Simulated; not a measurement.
Valence configurations of the actinium ion Ac+ (all share [Rn]). Calculated with a radial shooting solver on a logarithmic mesh with Libxc functionals: Dirac Kohn-Sham, BLYP, spin-unpolarised, spherical densities, point nucleus; open shells fill j = l - 1/2 first. Energies are relative to 7s2; eigenvalues in eV.

valence	E (eV)	e(5f5/2)	e(6d3/2)	e(7p1/2)	e(7s1/2)
7s2	0.000	-	-	-	-9.133
6d1 7s1	0.945	-	-7.504	-	-8.573
7s1.5 7p0.5	1.541	-	-	-6.286	-9.389
6d0.5 7s1 7p0.5	1.943	-	-8.240	-6.085	-9.109
6d2	2.127	-	-6.762	-	-
7s1 7p1	3.103	-	-	-6.493	-9.637
5f1 7s1	3.600	-3.697	-	-	-8.194
5f1 6d1	5.049	-2.961	-6.262	-	-
5f2	8.555	-2.647	-	-	-

NIST lists [Rn] 7s2 as the ground configuration; this level of theory agrees among the configurations tried. The energies are those of spherical spin-averaged densities, not of single terms.

Timing: 9 timed runs behind this needed 0.18 to 0.29 s of wall time each (median 0.2 s), on one thread of Arm Neoverse V2. The hosts were shared, so the times are rough.
